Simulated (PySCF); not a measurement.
**[RaCl3(NH3)]−: one run**

[RaCl3(NH3)]− (singlet). PySCF 2.14.0, RKS PBE, Ra CRENBL with ECP78, Cl def2-SVP, N def2-SVP, H def2-SVP; non-relativistic Hamiltonian with scalar-relativistic core potentials where named; density fitting; no spin-orbit coupling. Purpose: level PBE.

```python
mol = gto.M(atom='''
Ra     0.12552    -0.12552     0.12552
Cl     1.36479     2.25305     1.36479
Cl    -2.25305    -1.36479     1.36479
Cl     1.36479    -1.36479    -2.25305
N     -1.57564     1.57564    -1.57564
H     -2.18120     2.18120    -1.02252
H     -1.02252     2.18120    -2.18120
H     -2.18120     1.02252    -2.18120''',
    basis={'Ra': 'CRENBL', 'Cl': 'def2-SVP', 'N': 'def2-SVP', 'H': 'def2-SVP'},
    ecp={'Ra': 'CRENBL'},
    charge=-1, spin=0)
mf = dft.RKS(mol, xc='PBE')
mf.grids.atom_grid = (75, 302)
mf = mf.density_fit()  # fitting sets: Ra AutoAux, Cl def2-universal-JKFIT, N def2-universal-JKFIT, H def2-universal-JKFIT
mf.conv_tol = 1e-08; mf.max_cycle = 55
mf.kernel(dm0)  # dm0: converged density of the relaxed state
mf.nuc_grad_method().kernel()
```

Run from Python with OMP_NUM_THREADS=2; the lines above give its settings. Where DIIS fails, smearing, a level shift and second-order steps follow.
It took 6.9 s on 2 threads of Arm Neoverse V1 (shared host), from an already converged density.

(1) Where do the frontier levels lie, over both spins?

(2) What are the Mulliken charges and spins?

(3) What forces act on the atoms (eV/Å)?

The geometry was relaxed with PBE0 (Ra CRENBL with ECP78, Cl def2-SVP, N def2-SVP, H def2-SVP).

Answers

(1) HOMO -1.91 eV, LUMO 1.64 eV. 

(2) 
| atom | charge (e) | spin (e) |
| --- | --- | --- |
| Ra1 | 0.461 | 0.000 |
| Cl2 | -0.534 | 0.000 |
| Cl3 | -0.534 | 0.000 |
| Cl4 | -0.534 | 0.000 |
| N5 | -0.259 | 0.000 |
| H6 | 0.133 | 0.000 |
| H7 | 0.133 | 0.000 |
| H8 | 0.133 | 0.000 |

(3) 
```
Ra   0.05 -0.05  0.05
Cl   0.01  0.05  0.01
Cl  -0.05 -0.01  0.01
Cl   0.01 -0.01 -0.05
N    0.26 -0.26  0.26
H   -0.24  0.24  0.20
H    0.20  0.24 -0.24
H   -0.24 -0.20 -0.24
```
Forces carry noise of the integration grid, about 0.01 to 0.03 eV/Å.
